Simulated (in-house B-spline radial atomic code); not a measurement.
**Solving the quasi-particle equation for 6p up of Ra5+**

Configuration [Xe] 4f14 5d10 6s2 6p3, highest spin, start LDA VWN5; correlation leaves out the 4 deepest shells. Computed with an all-electron radial atomic-structure program (B-spline basis): all electrons, scalar-relativistic (spin-free one-electron X2C), finite nucleus, each spin shell either full or empty, empty states to l = 9 with an (l + 1/2)⁻⁴ tail; G0W0 by contour deformation at full frequency.

Spin-orbit coupling, left out, splits p levels strongly here.

Spin-orbit coupling splits this shell strongly; the level is its average.

At the mean-field level ε = -62.792 eV the matrix elements are Σx = -25.494 eV, v_xc = -20.108 eV and Σc(ε) = -1.08 eV, and the slope of the correlation self-energy is dΣc/dω = -0.0468. The quasi-particle energy solves E = ε + Σx − v_xc + Σc(E).

What does the linearised equation give?

Z = 1/(1 − dΣc/dω) = 1/1.0468 = 0.9553. The first-order shift is Σx − v_xc + Σc(ε) = -25.494 − (-20.108) + (-1.08) = -6.466 eV, so E ≈ ε + Z × shift = -62.792 + 0.9553 × (-6.466) = -68.969 eV.

How does that compare with the full solution and with static screening?

Solving the equation at full frequency dependence gives E = -68.951 eV, where Σc = -0.771 eV and the weight is 0.948; the linearised value is off by 18 meV. Leaving Z out would give -69.258 eV. Static COHSEX puts -2.917 eV in place of Σc and gives -71.095 eV, 2.14 eV deeper.

Timing: the calculation behind this took 11 s of wall time on one thread of Arm Neoverse N1. The host was shared with other jobs, which can slow a run.
